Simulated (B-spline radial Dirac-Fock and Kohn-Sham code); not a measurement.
**Form factor and incoherent scattering function of Fr⁵⁺**

System: francium as Fr⁵⁺, configuration 1s2 2s2 2p6 3s2 3p6 3d10 4s2 4p6 4d10 4f14 5s2 5p6 5d10 6s2 6p2.

Model: relativistic Hartree-Fock (Dirac-Fock) wave functions, averaged over the configuration. Program: a radial finite-basis atomic code. f₀ is the Fourier transform of the spherical electron density, S the Waller-Hartree incoherent function, and s = sin θ/λ.

```
s (Å⁻¹)      f₀       S
      0  82.000   0.000
   0.05  81.295   0.729
    0.1  79.303   2.647
   0.15  76.343   5.166
    0.2  72.811   7.783
   0.25  69.056  10.260
    0.3  65.325  12.561
   0.35  61.755  14.730
    0.4  58.401  16.814
   0.45  55.279  18.840
    0.5  52.383  20.813
    0.6  47.230  24.592
    0.7  42.838  28.126
    0.8  39.080  31.379
    0.9  35.815  34.298
      1  32.920  36.865
    1.1  30.310  39.124
    1.2  27.937  41.150
    1.4  23.843  44.750
    1.6  20.602  47.966
    1.8  18.160  50.905
      2  16.372  53.609
    2.5  13.544  59.340
      3  11.465  63.552
    3.5   9.530  66.579
      4   7.870  68.864
      5   5.756  72.185
      6   4.768  74.493
```

f₀ starts at the number of electrons, 82, and has fallen to half at s ≈ 0.75 Å⁻¹. The sum of ⟨r²⟩ over the electrons is 38.86 bohr².

Values without a named source are computed, but for edge energies of neutral atoms, which are taken from tables.
